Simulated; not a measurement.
Values are calculated unless marked as measured or tabulated.
All-electron atom: Cn I in [Rn] 5f14 6d10 7s2 (a chosen configuration; the ground configuration is not known).

Code: a radial shooting solver on a logarithmic mesh with Libxc functionals. Model: Dirac Kohn-Sham, BP86, spin-unpolarised, spherical densities, finite nucleus; Fermi nuclear charge, rms radius 6.07 fm (estimated from 0.836 A^(1/3) + 0.57 fm).

Energy parts (eV):
part                       energy
total                 -1288730.55
kinetic                1839031.00
electron-nucleus      -3568579.23
Hartree                 460063.72
exchange-correlation    -19246.05

Orbitals (lengths in bohr, moments of r in powers of bohr):
| orbital | occ. | eigenvalue (eV) | <r^4> |
|---|---|---|---|
| 1s1/2 | 2 | -191351.2 | 6.253e-08 |
| 2s1/2 | 2 | -38866.03 | 7.490e-06 |
| 2p1/2 | 2 | -37907.85 | 3.883e-06 |
| 2p3/2 | 4 | -27064.16 | 0.00001172 |
| 3s1/2 | 2 | -10402.72 | 0.0002703 |
| 3p1/2 | 2 | -9922.698 | 0.0002171 |
| 3p3/2 | 4 | -7302.809 | 0.0004807 |
| 3d3/2 | 4 | -6538.556 | 0.0002891 |
| 3d5/2 | 6 | -6090.828 | 0.0003533 |
| 4s1/2 | 2 | -2963.193 | 0.005081 |
| 4p1/2 | 2 | -2726.225 | 0.004878 |
| 4p3/2 | 4 | -1980.574 | 0.009652 |
| 4d3/2 | 4 | -1609.232 | 0.009142 |
| 4d5/2 | 6 | -1488.778 | 0.01077 |
| 4f5/2 | 6 | -1001.538 | 0.008818 |
| 4f7/2 | 8 | -966.1294 | 0.009514 |
| 5s1/2 | 2 | -762.7953 | 0.07386 |
| 5p1/2 | 2 | -656.5891 | 0.08045 |
| 5p3/2 | 4 | -443.5325 | 0.1583 |
| 5d3/2 | 4 | -288.1556 | 0.2102 |
| 5d5/2 | 6 | -257.9954 | 0.2500 |
| 6s1/2 | 2 | -134.5883 | 1.307 |
| 6p1/2 | 2 | -96.4495 | 1.756 |
| 5f5/2 | 6 | -75.2247 | 0.5541 |
| 5f7/2 | 8 | -68.9090 | 0.6137 |
| 6p3/2 | 4 | -52.6140 | 4.263 |
| 6d3/2 | 4 | -10.2768 | 18.89 |
| 7s1/2 | 2 | -9.4708 | 74.97 |
| 6d5/2 | 6 | -7.1029 | 29.31 |

The highest occupied level is 6d5/2 at -7.103 eV. Summed over all electrons, <r^2> = 78.51 bohr^2, which gives a Langevin (diamagnetic) susceptibility term of -62.2 x 10^-6 cm^3/mol. The electron density at the nucleus is 3.5e+07 e/bohr^3.

Timing: the calculation behind this took 0.28 s on one thread (processor not recorded).
